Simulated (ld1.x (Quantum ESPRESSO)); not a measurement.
# Ga (Z = 31): excitation energies, all-electron against PAW

- Element: gallium (Ga)
- Generator: ld1.x (Quantum ESPRESSO) 7.5
- Type: PAW
- Functional: LDA (PZ)
- Relativity: scalar-relativistic
- Frozen core: [Ar]
- Valence charge: 13
- Reference configuration: 3d10 4s2 4p0.75 (charge +0.25)
- Partial waves: 4s (bound): rcut 1.40, rcutus 1.70 bohr; 4s channel at 0.1 Ry: rcut 1.40, rcutus 1.70 bohr; 4p (bound): rcut 1.70, rcutus 2.00 bohr; 4p channel at 0.1 Ry: rcut 1.70, rcutus 2.00 bohr; 3d (bound): rcut 1.05, rcutus 1.40 bohr; 3d channel at 1.1 Ry: rcut 1.05, rcutus 1.40 bohr; 4f channel at -0.15 Ry: rcut 1.40, rcutus 1.50 bohr; 4f channel at 0.9 Ry: rcut 1.40, rcutus 1.50 bohr
- Local potential: all-electron potential smoothed inside 1.10 bohr (lloc = -1)
- Core correction: Bessel-smoothed model core inside 1.15 bohr
- Augmentation charge: PSQ, inside the norm-conserving radii

Energies are relative to the spin-unpolarised reference configuration 3d10 4s2 4p0.75; without spin polarisation the order of configurations can differ from experiment. Spin-polarised rows fill each open shell by Hund’s rule, majority spin first.

Its overlap operator is not positive definite in a basis up to 400 Ry (lowest eigenvalue f -0.71), so the file is unfit for use: the generalised eigenproblem breaks down once the basis is large enough, and its test numbers describe a broken file.

| valence configuration | charge | ΔE all-electron (eV) | error AE − PS (meV) |
| --- | --- | --- | --- |
| 3d10 4s2 4p1 | 0 | -0.867 | +0.1 |
| 3d10 4s2 4p0 | +1 | 5.021 | -0.7 |
| 3d10 4s1 4p0 | +2 | 26.524 | -4.8 |
| 3d9 4s2 4p1 | +1 | 27.099 | -219 |
| 3d10 4s1 4p1 | +1 | 12.471 | -1.9 |
| 3d10 4s0 4p0 | +3 | 58.124 | -16 |
| 3d10 4s1 4p2 | 0 | 5.745 | -0.8 |
| 3d10 4s2 4p0.75 (spin-polarised) | +0.25 | -0.084 | -0.1 |
| 3d10 4s2 4p1 (spin-polarised) | 0 | -1.001 | 0.0 |

Levels in the configuration 3d10 4s0 4p0:

```csv
level,all-electron (eV),pseudo (eV)
3d,-52.844,-52.855
```

Note: ghost state, extra bound levels that the all-electron valence spectrum of the same l lacks: s at -59.0 eV (f not tested). A true bound ghost makes a file unfit for plane-wave use.

The run behind this took 2.3 s of wall time on one thread (processor not recorded).
